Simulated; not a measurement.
Values are calculated unless marked as measured or tabulated.
Tm I, configuration [Xe] 4f13 6s2. Level of theory: Dirac Kohn-Sham, BLYP, spin-unpolarised, spherical densities, finite nucleus; open shells fill j = l - 1/2 first; Fermi nuclear charge, rms radius 5.2256 fm (a radial shooting solver on a logarithmic mesh with Libxc functionals).

Unscreened Slater integrals over Kohn-Sham orbitals (cm^-1). Large and small components are both included.

| integral | value |
|---|---|
| F0(4f7/2,4f7/2) | 255530 |
| F2(4f7/2,4f7/2) | 117210 |
| F4(4f7/2,4f7/2) | 72799 |
| F6(4f7/2,4f7/2) | 52176 |
| F0(4f7/2,4f5/2) | 258720 |
| F2(4f7/2,4f5/2) | 118930 |
| F4(4f7/2,4f5/2) | 73915 |
| G2(4f7/2,4f5/2) | 118600 |
| G4(4f7/2,4f5/2) | 73719 |
| G6(4f7/2,4f5/2) | 52850 |
| F0(4f7/2,6s1/2) | 65982 |
| G3(4f7/2,6s1/2) | 2230.5 |
| F0(4f7/2,5p3/2) | 157210 |
| F2(4f7/2,5p3/2) | 52104 |
| G2(4f7/2,5p3/2) | 28211 |
| G4(4f7/2,5p3/2) | 21244 |
| F0(4f5/2,4f5/2) | 262000 |
| F2(4f5/2,4f5/2) | 120730 |
| F4(4f5/2,4f5/2) | 75079 |
| F0(4f5/2,6s1/2) | 66086 |
| G3(4f5/2,6s1/2) | 2089.2 |
| F0(4f5/2,5p3/2) | 158120 |
| F2(4f5/2,5p3/2) | 51652 |
| G2(4f5/2,5p3/2) | 27310 |
| G4(4f5/2,5p3/2) | 20688 |
| F0(6s1/2,6s1/2) | 50195 |
| F0(6s1/2,5p3/2) | 63449 |
| G1(6s1/2,5p3/2) | 4860.7 |
| F0(5p3/2,5p3/2) | 130860 |
| F2(5p3/2,5p3/2) | 69777 |

Timing: the calculation behind this took 0.4 s on one thread (processor not recorded).
